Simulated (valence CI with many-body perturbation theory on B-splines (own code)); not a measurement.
Mt⁷⁶⁺: magnetic and hyperfine properties of the levels

Computed by relativistic CI+MBPT: five valence electrons over a frozen Dirac-Fock core [Ar] 3d10, a basis of 9 s, 9 p, 8 d, 6 f, 3 g, 1 h functions for each j, with the one-electron correlation potential Σ1 (screened to all orders), the two-electron term Σ2, the three-electron term Σ3, Breit, model QED; selected single and double excitations, second order for the rest (own B-spline code, finite nucleus).

The last digits are not significant, and no measured levels were compared; by estimate large intervals hold to a few tenths of a per cent, small ones and those within an open d or f shell to about a per cent. Among the levels kept, up to 600 cm⁻¹ of a level comes from second order outside the variational space, and about a tenth of that is noise between levels of different J, which matters for small intervals.

A/g_I is the dipole constant over the nuclear g factor μ/I (μ in nuclear magnetons, uniformly magnetised nucleus), B/Q the quadrupole constant per barn. Both hold the static response of the core; the bare values leave it out. Large factors of s and p1/2 electrons are usually good to 5 to 10 %; those of open d and f shells near neutrality can be off by tens of per cent, and small factors of p3/2, d and f electrons come from cancelling terms and can be off by a factor of two or in sign, in half-filled shells by more. B is blank for J = 1/2, where it vanishes, and for nearly pure S terms. Energies count from the lowest level.

Levels are named by their leading jj configuration (3d3/2^4 stands for four electrons in 3d with j = 3/2), which in mixed levels can hold well under half, so a name can repeat and another be missing. Letters in brackets count levels of one name in rising energy.

```
                             Level  E (eV)      g  A/g_I (MHz)  A/g_I bare  B/Q (MHz/b)  B/Q bare
        (4s^2 4p1/2^2 4p3/2) J=3/2     0.0  1.326       267000      256000       622000    608000
        (4s^2 4p1/2^2 4d3/2) J=3/2   286.6  0.782       143000      144000       119000    118000
        (4s^2 4p1/2^2 4d5/2) J=5/2   448.7  1.190        51300       52000        93000     90900
        (4s^2 4p1/2^2 4f5/2) J=5/2   754.6  0.847        42000       45400        15300     11800
        (4s^2 4p1/2 4p3/2^2) J=3/2   796.6  1.455     -1100000    -1080000        23100     22600
        (4s^2 4p1/2 4p3/2^2) J=5/2   805.7  1.182      1620000     1580000         3900      3850
        (4s^2 4p1/2^2 4f7/2) J=7/2   806.9  1.132        16200       18000        11200      4990
        (4s^2 4p1/2 4p3/2^2) J=1/2   817.2  0.645      7120000     6960000                       
        (4s 4p1/2^2 4p3/2^2) J=5/2  1001.0  1.454      3560000     3460000        66300     64900
        (4s 4p1/2^2 4p3/2^2) J=1/2  1027.5  2.001     1.64e+07    1.60e+07                       
        (4s 4p1/2^2 4p3/2^2) J=3/2  1029.0  1.177     -2870000    -2800000       -42600    -41800
(4s^2 4p1/2 4p3/2 4d3/2) J=5/2 [a]  1080.8  0.958      1230000     1200000       -53900    -52100
(4s^2 4p1/2 4p3/2 4d3/2) J=3/2 [a]  1082.7  0.885      1180000     1150000      -368000   -360000
(4s^2 4p1/2 4p3/2 4d3/2) J=1/2 [a]  1082.7  0.190      3080000     3020000                       
    (4s^2 4p1/2 4p3/2 4d3/2) J=7/2  1090.2  1.005      1190000     1160000       728000    714000
(4s^2 4p1/2 4p3/2 4d3/2) J=5/2 [b]  1116.2  1.135      -377000     -369000       672000    658000
(4s^2 4p1/2 4p3/2 4d3/2) J=3/2 [b]  1120.6  1.183       -58200      -58900        52000     50100
(4s^2 4p1/2 4p3/2 4d3/2) J=1/2 [b]  1121.8  1.668      2530000     2460000                       
(4s^2 4p1/2 4p3/2 4d5/2) J=7/2 [a]  1229.2  1.303      -644000     -629000       673000    658000
    (4s^2 4p1/2 4p3/2 4d5/2) J=9/2  1239.2  1.174       909000      887000       709000    693000
(4s^2 4p1/2 4p3/2 4d5/2) J=3/2 [a]  1241.9  1.317     -1320000    -1290000      -253000   -247000
(4s^2 4p1/2 4p3/2 4d5/2) J=5/2 [a]  1245.2  1.101      1390000     1360000      -452000   -442000
(4s^2 4p1/2 4p3/2 4d5/2) J=5/2 [b]  1260.2  1.295      -748000     -731000       -20300    -19700
(4s^2 4p1/2 4p3/2 4d5/2) J=7/2 [b]  1263.7  1.134      1110000     1090000       -61800    -60300
(4s^2 4p1/2 4p3/2 4d5/2) J=3/2 [b]  1268.2  0.936      2270000     2230000        62600     61300
    (4s^2 4p1/2 4p3/2 4d5/2) J=1/2  1270.0  1.217     -2370000    -2300000                       
(4s 4p1/2^2 4p3/2 4d3/2) J=5/2 [a]  1284.4  1.234      2690000     2630000       214000    209000
(4s 4p1/2^2 4p3/2 4d3/2) J=3/2 [a]  1285.2  1.236      1210000     1180000        13500     12500
(4s 4p1/2^2 4p3/2 4d3/2) J=1/2 [a]  1286.0  2.265      8740000     8520000                       
    (4s 4p1/2^2 4p3/2 4d3/2) J=7/2  1294.0  1.209      2590000     2520000       720000    706000
(4s 4p1/2^2 4p3/2 4d3/2) J=3/2 [b]  1309.7  1.005      1400000     1370000      -331000   -324000
(4s 4p1/2^2 4p3/2 4d3/2) J=5/2 [b]  1317.1  0.925     -1270000    -1240000       422000    414000
(4s 4p1/2^2 4p3/2 4d3/2) J=1/2 [b]  1318.6  0.540      2830000     2770000                       
        (4s^2 4p1/2 4d3/2^2) J=5/2  1374.3  0.758      1470000     1430000        35700     34900
        (4s^2 4p1/2 4d3/2^2) J=1/2  1406.7  0.641      7080000     6920000                       
        (4s^2 4p1/2 4d3/2^2) J=3/2  1414.4  0.805     -1260000    -1220000       -15300    -15000
    (4s 4p1/2^2 4p3/2 4d5/2) J=9/2  1430.2  1.326      1990000     1940000       711000    695000
(4s 4p1/2^2 4p3/2 4d5/2) J=5/2 [a]  1447.0  1.360      3220000     3140000      -361000   -354000
(4s 4p1/2^2 4p3/2 4d5/2) J=7/2 [a]  1455.0  1.256       880000      859000       386000    378000
(4s 4p1/2^2 4p3/2 4d5/2) J=3/2 [a]  1457.8  1.110     -2100000    -2040000      -356000   -348000
```

Cost: the calculation behind this took 6.3 min on one thread of Intel Xeon Platinum 8375C (Ice Lake). The host was shared, so the time is rough.
